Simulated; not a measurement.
Reactions of C₂H₅BGaN (`N#CC[BH][GaH2]`).

Computed with an electronic-structure code on PBE0-D4/def2-TZVP structures; ΔE is electronic, products minus reactants. CBS: MP2 limit from def2 TZ/QZ plus the TZ coupled-cluster correction, frozen cores. This one scheme is used for every species, atoms too. For atomizations the MP2-based limit and the directly extrapolated one differ by several kJ/mol either way, and by 10 to 25 for some Ge, Se and Sn compounds, so smaller differences from it don't rank the levels. Open shells (•) are unrestricted, without spin–orbit coupling. Spin–orbit coupling would lower the free atoms: a little for B, C; clearly for Ga. For Ga outer-core shells are correlated without core-valence functions, so the limit isn't a true one: a few kJ/mol of doubt a bond, and 10 to 20 or more in all where bonds break to atoms. Scalar relativity is left out up to krypton. One conformer a species, not always the lowest.

Problem. Order these by ΔE at CCSD(T)/CBS, lowest first. (Estimate.)
A. `N#CC[BH][GaH2]` → B• + 2 C• + Ga• + 5 H• + N•
B. `N#CC[BH][GaH2]` + HCl → `N#CCCl` + `[BH2][GaH2]`
C. `N#CC[BH][GaH2]` + H₂O → `O[BH][GaH2]` + `CC#N`
D. `N#CC[BH][GaH2]` + H₂ → `C[BH][GaH2]` + `C#N`
E. `N#CC[BH][GaH2]` + HCl → `Cl[BH][GaH2]` + `CC#N`
F. `N#CC[BH][GaH2]` + `CCCCl` → `Cl[BH][GaH2]` + `CCCCC#N`
G. `N#CC[BH][GaH2]` + `C[SiH](F)F` → `C[Si](F)(F)C#N` + `C[BH][GaH2]`
H. `N#CC[BH][GaH2]` + `BC` → `CB[BH][GaH2]` + `CC#N`

Solution. C (-1.25 eV), F (-1.09 eV), E (-0.90 eV), G (-0.42 eV), D (-0.23 eV), H (-0.12 eV), B (+1.07 eV), A (+37.58 eV).

Largest T1 diagnostic: 0.014, for `O[BH][GaH2]`.

Wall-clock times of runs on species here (2 to 15 atoms): PBE0-D4/def2-TZVP relaxation (17 runs), 0.15 s to 3 min each on 2 to 4 threads, plus one NVIDIA H100 GPU for one of the runs; PBE0-D4/def2-TZVP vibrational analysis (17 runs), 0.15 s to 3.3 min each on 2 to 4 threads, plus one NVIDIA H100 GPU for one of the runs. They ran on various AMD EPYC, Arm Neoverse and Intel Xeon processors (where recorded). Some hosts and some GPUs were shared with other jobs. The program was a development build.
